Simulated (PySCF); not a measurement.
Ligand exchange on a metal centre used in film growth or etching (Zn N(CH3)2-H). Gas-phase values, no solvent. One relaxed conformer stands for each flexible species; it need not be the lowest.

The LUMO from two functionals at the same geometries (PBE-D3(BJ)/def2-SVP), both in PySCF: PBE-D3(BJ)/def2-TZVP and TPSSh-D3(BJ)/def2-TZVP. 

```json
[
 {"species": "0 of 2 N(CH3)2 replaced by H", "PBE-D3(BJ)/def2-TZVP (eV)": "-1.11", "TPSSh-D3(BJ)/def2-TZVP (eV)": "-0.57"},
 {"species": "1 of 2 N(CH3)2 replaced by H ([Zn(N(CH3)2)(H)])", "PBE-D3(BJ)/def2-TZVP (eV)": "-1.11", "TPSSh-D3(BJ)/def2-TZVP (eV)": "-0.61"},
 {"species": "2 of 2 N(CH3)2 replaced by H ([Zn(H)2])", "PBE-D3(BJ)/def2-TZVP (eV)": "-1.40", "TPSSh-D3(BJ)/def2-TZVP (eV)": "-0.94"}
]
```

Over these rows, drawn at random from the members with no instability flagged (it was tested for open shells, ions and some series alone), PBE minus TPSSh-D3(BJ): mean -0.50 eV, from -0.54 eV to -0.46 eV.
